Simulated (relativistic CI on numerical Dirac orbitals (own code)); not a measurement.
Radial Dirac CI calculation of Pu³⁺.

Command:

```sh
python run_levels.py task.json out
```

Input:

```
atom Pu  Z=94  charge=3  electrons=91
nucleus A=244  rms_radius_fm=5.8948
hamiltonian dirac-coulomb  breit=on  qed=on  c_scale=1
orbitals kli  potential=per-configuration
slater_scale 1
correlation none
mixing on
grid step=0.0125 r_max=64.9
scf mixing=0.1 start=green max_iterations=150 tolerance=2e-08 node_fill=0.05
configurations
  [Rn] 5f5
end
```

Output:

```
SCF 1: [Rn] 5f5
 iter      energy (Ha)   residual   last orbital (Ha)
    1    -29592.679379   3.40e+00     -3.26533
    2    -29611.818184   2.82e+00     -2.94116
    3    -29652.608513   5.95e-01     -1.78140
    4    -29652.734859   5.55e-01     -1.78948
    5    -29654.293420   2.94e-01     -1.96952
    6    -29654.493753   1.47e-01     -1.93012
    7    -29654.549796   6.76e-02     -1.90450
    8    -29654.560900   4.13e-03     -1.87870
    9    -29654.556670   1.69e-02     -1.87475
   10    -29654.562412   4.40e-04     -1.88190
   11    -29654.562349   1.16e-04     -1.88181
   12    -29654.562324   1.07e-05     -1.88192
   13    -29654.562322   1.07e-05     -1.88192
   14    -29654.562321   1.20e-06     -1.88193
   15    -29654.562321   7.93e-07     -1.88193
   16    -29654.562321   2.07e-08     -1.88193
   17    -29654.562321   1.82e-08     -1.88193
orbital energies (Ha): 5p3/2 -8.8047  5d3/2 -5.2908  5d5/2 -4.9503  6s -2.9753  6p1/2 -2.2695  6p3/2 -1.8819  5f5/2 -1.2792  5f7/2 -1.2386
configuration averages (Ha): Dirac-Coulomb, Breit, QED
  5f5                         -29654.562321   40.659918   28.741994
levels: no., configuration, term, J, E (cm-1), weight
   1 5f5                    6H*  5/2              0.0  0.81
   2 5f5                    6H*  7/2           2697.4  0.88
   3 5f5                    6H*  9/2           5416.8  0.92
   4 5f5                    6F*  3/2           7862.4  0.79
   5 5f5                    6F*  1/2           7905.2  0.88
   6 5f5                    6H*  11/2          8001.9  0.91
   7 5f5                    6F*  5/2           8219.1  0.66
   8 5f5                    6H*  13/2         10400.0  0.85
   9 5f5                    6F*  7/2          10578.9  0.78
  10 5f5                    6H*  15/2         12444.4  0.72
  11 5f5                    6F*  9/2          13322.7  0.86
  12 5f5                    6F*  11/2         16076.9  0.87
  13 5f5                    4G*  5/2          16079.7  0.31
  14 5f5                    4M*  15/2         17557.8  0.57
lowest total energy -29585.381946 Ha
end: converged
```

Against the reference input this run has: SCF mixing 0.1. The reference run ends at -29585.381946 Ha with Breit and QED terms. The change (SCF mixing 0.1) leaves the energy and the levels as they were.

With so few configurations and no correlation, terms lie too far apart (by 10 to 50 % or more near neutrality), their order can be wrong, and levels of other configurations are missing.
